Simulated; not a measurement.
Reaction (formal exchange of groups at a B–Si bond): `BB[SiH2]O` + `CCCl` → `BBCCCl` + `O[SiH3]`

Computed with an electronic-structure code on PBE0-D4/def2-TZVP structures; ΔE is electronic, products minus reactants. CCSD(T)/CBS is the MP2 limit (def2-TZVPP, def2-QZVPP) plus CCSD(T) − MP2 in def2-TZVPP, frozen cores. DFT in def2-TZVPP. B3LYP here is the variant with VWN-RPA as its local correlation; programs differ in this. Each species was taken in one conformer, which may not be the lowest. Close contacts that the SMILES don't draw, and that count in the energies: H···B 1.34 Å in `BB[SiH2]O`.

```tsv
level	ΔE (kJ/mol)	difference from CCSD(T)/CBS
PBE-D4	36.9	23.1
r2SCAN-D4	23.7	9.9
PBE0-D4	24.7	10.9
B3LYP-D4	-4.3	-18.1
ωB97X-V	-0.8	-14.6
ωB97M-V	11.1	-2.7
B2PLYP	0.0	-13.8
PBE	35.9	22.1
r2SCAN	23.8	10.0
PBE0	24.0	10.2
B3LYP	-6.4	-20.2
HF/def2-TZVPP	-75.1	-88.9
MP2/def2-TZVPP	17.7	3.9
SCS-MP2/def2-TZVPP	-1.5	-15.3
CCSD/def2-TZVPP	-5.3	-19.1
CCSD(T)/def2-TZVPP	8.3	-5.5
HF/def2-QZVPP	-74.9	-88.7
MP2/def2-QZVPP	21.0	7.2
SCS-MP2/def2-QZVPP	1.2	-12.6
HF/CBS(def2)	-74.9	-88.7
MP2/CBS(def2)	23.2	9.4
CCSD/CBS(def2)	0.2	-13.6
CCSD(T)/CBS	13.8	0
```

Largest T1 diagnostic among the species: 0.012.

In def2-TZVPP, CCSD(T) changes the Hartree–Fock value by +83.4 kJ/mol (the triples alone add +13.6 kJ/mol) and MP2 changes it by +92.8 kJ/mol. From PBE to PBE0 (25 % exact exchange), in def2-TZVPP and without D4, ΔE moves by −11.9 kJ/mol.

CCSD(T)/CBS has its own doubt, a few kJ/mol and more with outer-core shells, so smaller differences from it don't rank the levels.

Wall-clock times of runs on species here (6 to 12 atoms): PBE-D4/def2-TZVPP single point (4 runs), 1.1 to 2.6 s each on 2 to 4 threads; r2SCAN-D4/def2-TZVPP single point (4 runs), 2 to 4.8 s each on 2 to 4 threads; MP2/def2-QZVPP single point (4 runs), 4.3 to 23 s each on 2 to 4 threads; PBE0-D4/def2-TZVP vibrational analysis (3 runs), 22 s to 1.9 min each on 2 threads. They ran on Arm Neoverse V1 or Arm Neoverse V2 (where recorded). Some hosts were shared with other jobs. The program was a development build.
